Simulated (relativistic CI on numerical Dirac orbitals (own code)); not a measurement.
**Inner-shell lines of Re41+**

Method of calculation: Dirac-Coulomb-Breit CI, orbitals from a KLI potential per configuration, model QED (radiative potential, 1s self-energy scaled to tabulated hydrogen-like ionisation energies), valence Slater integrals scaled by 0.85 (own radial code, finite nucleus).

Configurations in the expansion (outside the closed core [Ar]): 3d10 4s2 4p4, 3d9 4s2 4p5, 3d9 4s2 4p4 4f, 3d9 4s2 4p4 5p, 3d10 4s 4p5, 3d9 4s 4p5 4f, 3d9 4s 4p5 5p. Levels of other configurations are missing.

The table holds the strongest lines. The upper levels have an inner-shell vacancy. Auger decay, open to those above the ionisation limit, is not computed, and radiative decays to configurations outside the model are missing too. Absolute energies can be off by a few tenths of a per cent, and at this charge the scaling can make term splittings too narrow, so close lines can change order. LS names give the leading component, which can be well under half, for lower levels too. Brackets number the levels in order of energy.

| λ (Å) | Upper | Lower | A (s⁻¹) | gA (s⁻¹) |
| --- | --- | --- | --- | --- |
| 5.8757 | 3d9 4s2 4p4 4f 3D°_3 [82] | 3d10 4s2 4p4 3P_2 [1] | 1.39e+14 | 9.76e+14 |
| 5.87383 | 3d9 4s2 4p4 4f 3D°_1 [85] | 3d10 4s2 4p4 1S_0 [2] | 1.42e+14 | 4.25e+14 |
| 5.87382 | 3d9 4s 4p5 4f 3D_3 [364] | 3d10 4s 4p5 3P°_2 [6] | 1.38e+14 | 9.63e+14 |
| 5.87346 | 3d9 4s 4p5 4f 3F_2 [376] | 3d10 4s 4p5 1P°_1 [7] | 1.51e+14 | 7.53e+14 |
| 5.87343 | 3d9 4s2 4p4 4f 3P°_1 [83] | 3d10 4s2 4p4 3P_2 [1] | 1.42e+14 | 4.25e+14 |
| 5.87325 | 3d9 4s2 4p4 4f 3G°_3 [215] | 3d10 4s2 4p4 1D_2 [4] | 1.46e+14 | 1.02e+15 |
| 5.87314 | 3d9 4s2 4p4 4f 3P°_2 [84] | 3d10 4s2 4p4 3P_2 [1] | 1.41e+14 | 7.05e+14 |
| 5.87305 | 3d9 4s2 4p4 4f 3D°_2 [212] | 3d10 4s2 4p4 3P_1 [3] | 1.49e+14 | 7.43e+14 |
| 5.87177 | 3d9 4s2 4p4 4f 3P°_1 [216] | 3d10 4s2 4p4 1D_2 [4] | 1.48e+14 | 4.45e+14 |
| 5.87148 | 3d9 4s 4p5 4f 3P_1 [366] | 3d10 4s 4p5 3P°_2 [6] | 1.26e+14 | 3.78e+14 |
| 5.87061 | 3d9 4s 4p5 4f 3D_1 [377] | 3d10 4s 4p5 1P°_1 [7] | 1.47e+14 | 4.42e+14 |
| 5.86978 | 3d9 4s 4p5 4f 3D_2 [368] | 3d10 4s 4p5 3P°_2 [6] | 1.17e+14 | 5.83e+14 |
| 5.86937 | 3d9 4s 4p5 4f 3D_2 [492] | 3d10 4s 4p5 3P°_1 [9] | 1.52e+14 | 7.61e+14 |
| 5.86932 | 3d9 4s 4p5 4f 3D_1 [493] | 3d10 4s 4p5 3P°_1 [9] | 1.54e+14 | 4.62e+14 |
| 5.86902 | 3d9 4s 4p5 4f 3D_1 [490] | 3d10 4s 4p5 3P°_0 [8] | 1.48e+14 | 4.45e+14 |
| 5.86876 | 3d9 4s2 4p4 4f 3D°_1 [362] | 3d10 4s2 4p4 3P_0 [5] | 1.57e+14 | 4.70e+14 |
| 5.86838 | 3d9 4s2 4p4 4f 3P°_1 [214] | 3d10 4s2 4p4 3P_1 [3] | 1.40e+14 | 4.21e+14 |
| 5.86784 | 3d9 4s2 4p4 4f 3D°_2 [217] | 3d10 4s2 4p4 1D_2 [4] | 1.51e+14 | 7.53e+14 |
| 5.6963 | 3d9 4s2 4p4 4f 3P°_1 [127] | 3d10 4s2 4p4 3P_2 [1] | 3.34e+14 | 1.00e+15 |
| 5.69613 | 3d9 4s 4p5 4f 3D_1 [427] | 3d10 4s 4p5 3P°_2 [6] | 1.23e+14 | 3.70e+14 |
| 5.69332 | 3d9 4s2 4p4 4f 3D°_3 [129] | 3d10 4s2 4p4 3P_2 [1] | 3.09e+14 | 2.17e+15 |
| 5.69311 | 3d9 4s2 4p4 4f 3P°_2 [130] | 3d10 4s2 4p4 3P_2 [1] | 3.28e+14 | 1.64e+15 |
| 5.69286 | 3d9 4s2 4p4 4f 3D°_1 [136] | 3d10 4s2 4p4 1S_0 [2] | 2.05e+14 | 6.14e+14 |
| 5.69275 | 3d9 4s2 4p4 4f 1F°_3 [277] | 3d10 4s2 4p4 1D_2 [4] | 3.37e+14 | 2.36e+15 |
| 5.69185 | 3d9 4s 4p5 4f 1D_2 [450] | 3d10 4s 4p5 1P°_1 [7] | 3.32e+14 | 1.66e+15 |
| 5.69153 | 3d9 4s 4p5 4f 3D_3 [431] | 3d10 4s 4p5 3P°_2 [6] | 1.46e+14 | 1.02e+15 |
| 5.69123 | 3d9 4s 4p5 4f 3P_1 [432] | 3d10 4s 4p5 3P°_2 [6] | 1.68e+14 | 5.05e+14 |
| 5.69099 | 3d9 4s 4p5 4f 3P_2 [433] | 3d10 4s 4p5 3P°_2 [6] | 2.39e+14 | 1.20e+15 |
| 5.69018 | 3d9 4s 4p5 4f 1P_1 [451] | 3d10 4s 4p5 1P°_1 [7] | 3.39e+14 | 1.02e+15 |
| 5.6892 | 3d9 4s2 4p4 4f 3D°_1 [275] | 3d10 4s2 4p4 3P_1 [3] | 2.59e+14 | 7.78e+14 |
| 5.68883 | 3d9 4s 4p5 4f 3D_3 [436] | 3d10 4s 4p5 3P°_2 [6] | 1.39e+14 | 9.74e+14 |
| 5.68824 | 3d9 4s2 4p4 4f 3D°_2 [276] | 3d10 4s2 4p4 3P_1 [3] | 2.64e+14 | 1.32e+15 |
| 5.68636 | 3d9 4s2 4p4 4f 1P°_1 [278] | 3d10 4s2 4p4 1D_2 [4] | 3.15e+14 | 9.46e+14 |
| 5.68567 | 3d9 4s2 4p4 4f 3D°_1 [434] | 3d10 4s2 4p4 3P_0 [5] | 3.52e+14 | 1.06e+15 |
| 5.68536 | 3d9 4s2 4p4 4f 1D°_2 [279] | 3d10 4s2 4p4 1D_2 [4] | 3.37e+14 | 1.68e+15 |

The run behind this took 2.4 s on one thread (processor not recorded).
